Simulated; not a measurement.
All-electron atom: I IV in [Kr] 4d10 5s2 5p2 (the NIST ground configuration). Calculated with a radial shooting solver on a logarithmic mesh with Libxc functionals: scalar-relativistic Kohn-Sham, SCAN, spin-unpolarised, spherical densities, finite nucleus; meta-GGA in the generalised Kohn-Sham scheme; Fermi nuclear charge, rms radius 4.75 fm.

Normalised radial functions P(r) = r R(r), r in bohr:

```
   r/bohr * 3p, o 4p (the largest magnitude, 1.97, reaches the edge; | marks zero, & curves that meet)
0.0009496                             &
 0.001287                             &
  0.00173                             &
 0.002345                             &
 0.003178                             &
 0.004273                             &
 0.005791                             o*
 0.007848                             |&
  0.01055                             |o*
   0.0143                             | o *
  0.01938                             |  o  *
  0.02606                             |   o   *
  0.03531                             |    o      *
  0.04748                             |     o       *
  0.06434                             |      o       *
   0.0872                             |    o      *
   0.1172                             o  *
   0.1589                  *    o     |
   0.2153      *            o         |
   0.2895  *                  o       |
   0.3924        *                    | o
   0.5318                   *         |            o
    0.715                          *  |                 o
    0.969                            *|             o
    1.313                             *      o
    1.766                             * o
    2.393                             &
    3.243                             &
     4.36                             &
    5.909                             &
    8.008                             &
    10.77                             &
```

3p: eigenvalue -901.25 eV, 1 radial node at r = 0.126 bohr, <r> = 0.312 bohr, 90 % of the charge inside 0.467 bohr. 4p: eigenvalue -163.17 eV, 2 radial nodes at r = 0.120, 0.374 bohr, <r> = 0.792 bohr, 90 % of the charge inside 1.16 bohr.

Run time: the calculation behind this took 0.16 s of wall time on one thread (processor not recorded).
